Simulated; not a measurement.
Results of a calculation; reference values are marked as such.
Hs I, 108 electrons, occupied as [Rn] 5f14 6d6 7s2.

Code: a radial shooting solver on a logarithmic mesh with Libxc functionals. Model: scalar-relativistic Kohn-Sham, B86b exchange with PBE correlation, spin-unpolarised, spherical densities, finite nucleus; Fermi nuclear charge, rms radius 5.97 fm (estimated from 0.836 A^(1/3) + 0.57 fm).

Energy parts (eV):
part                       energy
total                 -1157232.25
kinetic                1486271.81
electron-nucleus      -3043456.78
Hartree                 417331.65
exchange-correlation    -17378.93

Orbitals (lengths in bohr, moments of r in powers of bohr; r(max) is where P^2 peaks):
[
 {"orbital": "1s", "occ.": "2", "eigenvalue (eV)": "-174137.1", "r(max)": "0.005803", "<r>": "0.01051"},
 {"orbital": "2s", "occ.": "2", "eigenvalue (eV)": "-34819.33", "r(max)": "0.03682", "<r>": "0.04408"},
 {"orbital": "2p", "occ.": "6", "eigenvalue (eV)": "-26829.15", "r(max)": "0.03347", "<r>": "0.04358"},
 {"orbital": "3s", "occ.": "2", "eigenvalue (eV)": "-9230.462", "r(max)": "0.1059", "<r>": "0.1147"},
 {"orbital": "3p", "occ.": "6", "eigenvalue (eV)": "-7086.009", "r(max)": "0.1133", "<r>": "0.1231"},
 {"orbital": "3d", "occ.": "10", "eigenvalue (eV)": "-5679.298", "r(max)": "0.09360", "<r>": "0.1133"},
 {"orbital": "4s", "occ.": "2", "eigenvalue (eV)": "-2575.680", "r(max)": "0.2348", "<r>": "0.2449"},
 {"orbital": "4p", "occ.": "6", "eigenvalue (eV)": "-1880.560", "r(max)": "0.2597", "<r>": "0.2719"},
 {"orbital": "4d", "occ.": "10", "eigenvalue (eV)": "-1344.649", "r(max)": "0.2623", "<r>": "0.2808"},
 {"orbital": "4f", "occ.": "14", "eigenvalue (eV)": "-831.8761", "r(max)": "0.2220", "<r>": "0.2679"},
 {"orbital": "5s", "occ.": "2", "eigenvalue (eV)": "-637.9644", "r(max)": "0.4707", "<r>": "0.4875"},
 {"orbital": "5p", "occ.": "6", "eigenvalue (eV)": "-409.5579", "r(max)": "0.5347", "<r>": "0.5601"},
 {"orbital": "5d", "occ.": "10", "eigenvalue (eV)": "-218.3380", "r(max)": "0.5903", "<r>": "0.6368"},
 {"orbital": "5f", "occ.": "14", "eigenvalue (eV)": "-43.0113", "r(max)": "0.6694", "<r>": "0.8013"},
 {"orbital": "6s", "occ.": "2", "eigenvalue (eV)": "-104.6430", "r(max)": "0.9527", "<r>": "1.025"},
 {"orbital": "6p", "occ.": "6", "eigenvalue (eV)": "-47.1780", "r(max)": "1.160", "<r>": "1.294"},
 {"orbital": "6d", "occ.": "6", "eigenvalue (eV)": "-5.1761", "r(max)": "1.594", "<r>": "2.090"},
 {"orbital": "7s", "occ.": "2", "eigenvalue (eV)": "-7.7106", "r(max)": "2.352", "<r>": "2.782"}
]

The highest occupied level is 6d at -5.176 eV. For comparison, the ionisation energy in NIST's Atomic Spectra Database is 7.6 eV (semi-empirical). In exact Kohn-Sham theory the highest level is minus the ionisation energy, but local and semilocal functionals leave it too shallow, through self-interaction and a potential that decays too fast; potentials with the right tail come closer.

Beside tabulated values, note that spin-unpolarised runs miss the spin-polarisation part of the exchange energy of open shells, and scalar-relativistic runs lack spin-orbit coupling.

Cost: the calculation behind this took 0.2 s (wall time) on one thread (processor not recorded).
